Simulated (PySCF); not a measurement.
**Computed vibrations of [Th(S2)]2+**

[Th(S2)]2+ (singlet). PySCF 2.14.0, RKS PBE, Th Stuttgart RSC 1997 with ECP60, S def2-SVP; non-relativistic Hamiltonian with scalar-relativistic core potentials where named; density fitting; no spin-orbit coupling. Central differences of gradients.

```xyz
3

Th    0.0000    0.0000   -0.4798
S     1.0862    0.0000    1.7410
S    -1.0862    0.0000    1.7410
```

Run from Python with OMP_NUM_THREADS=2. Where DIIS fails, smearing, a level shift and second-order steps follow.
It took 35 s on 2 threads of Arm Neoverse V2, on a shared host.

(1) What are the harmonic wavenumbers and infrared intensities?

(2) Is this a minimum?

Answers

(1) Modes are labelled in C2v; negative numbers are unstable modes, those under 60 cm⁻¹ near the noise; a finer grid moves soft modes by up to 10 cm⁻¹.
```tsv
cm⁻¹	km/mol	symmetry
322	12.0	a1
366	0.1	b2
475	6.9	a1
```

(2) Yes. Ideal gas at 298.15 K and 1 bar: S = 300.5 J/(mol K), Cp = 52.0 J/(mol K), H − H(0 K) = 12.5 kJ/mol (rigid rotor, harmonic modes, spin degeneracy alone).
